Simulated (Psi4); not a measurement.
**Worked example: vertical ionisation energy of C7H12 (SMILES CC1=CCCCC1)**

C7H12: 19 atoms, total charge 0, spin state singlet. As SMILES, `CC1=CCCCC1`. Geometry: relaxed at PBE0-D4/def2-TZVP. This is one conformer, not always the lowest.

Both states at this one shape; open shells run unrestricted unless said. 1 Eh = 27.2114 eV.

| level | program | singlet C7H12 (Eh) | doublet [C7H12]+ (Eh) | HOMO of the first (eV) |
| --- | --- | --- | --- | --- |
| BLYP/def2-TZVP (density fitting) | Psi4 | -273.897034 | -273.592069 | -5.33 |
| revPBE/def2-TZVP (density fitting) | Psi4 | -273.970441 | -273.663815 | -5.41 |
| TPSS/def2-TZVP (density fitting) | Psi4 | -274.108011 | -273.799939 | -5.52 |
| B2PLYP/def2-TZVP (density fitting, density fitting for correlation), 7 core orbitals frozen | Psi4 | -273.787026 | -273.470429 | -7.44 |

Work out the vertical ionisation energy at each level.


1. BLYP/def2-TZVP (density fitting): -273.592069 − (-273.897034) = 0.304965 Eh = 8.30 eV; −ε(HOMO) = 5.33 eV.
2. revPBE/def2-TZVP (density fitting): -273.663815 − (-273.970441) = 0.306626 Eh = 8.34 eV; −ε(HOMO) = 5.41 eV.
3. TPSS/def2-TZVP (density fitting): -273.799939 − (-274.108011) = 0.308072 Eh = 8.38 eV; −ε(HOMO) = 5.52 eV.
4. B2PLYP/def2-TZVP (density fitting, density fitting for correlation): -273.470429 − (-273.787026) = 0.316597 Eh = 8.62 eV; −ε(HOMO) = 7.44 eV.

No measured value is set beside it here; the levels span 8.30 to 8.62 eV. In semi-local functionals −ε(HOMO) lies far under the ionisation energy, a result of self-interaction, while the difference of totals does much better.

Time and hardware: 8 timed runs behind this (inputs of 19 atoms) needed 1.9 to 9.4 min of wall time each (median 5.1 min), on one thread of Intel Xeon 6975P-C (Granite Rapids) or Intel Xeon Platinum 8259CL (Skylake/Cascade Lake). Launch command of the longest: `psi4 c7h12.inp c7h12.out -n 1`. The hosts were shared with other jobs.
